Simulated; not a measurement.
Values are calculated unless marked as measured or tabulated.
Species: the fluorine ion F1.5+. Configuration: [He] 2s2 2p(up 3, down 0.5) (fractional occupations, a model configuration). Code: a radial shooting solver on a logarithmic mesh with Libxc functionals. Model: non-relativistic Kohn-Sham, PBE, spin-polarised, spherical densities, point nucleus.

Unscreened Slater integrals over Kohn-Sham orbitals (hartree). They are taken over the spin-up orbitals.

integral,value
"F0(2p,2p)",1.0004
"F2(2p,2p)",0.45665
"F0(2p,2s)",0.98234
"G1(2p,2s)",0.59552
"F0(2p,1s)",1.4208
"G1(2p,1s)",0.16931
"F0(2s,2s)",0.97374
"F0(2s,1s)",1.3783
"G0(2s,1s)",0.10648
"F0(1s,1s)",5.3320

Derived for the open shells (J is the average intra-shell exchange parameter used in DFT+U). 2p: J = F2/5 = 0.09133 hartree.

Time and hardware: the calculation behind this took 0.08 s of wall time on one thread (processor not recorded).
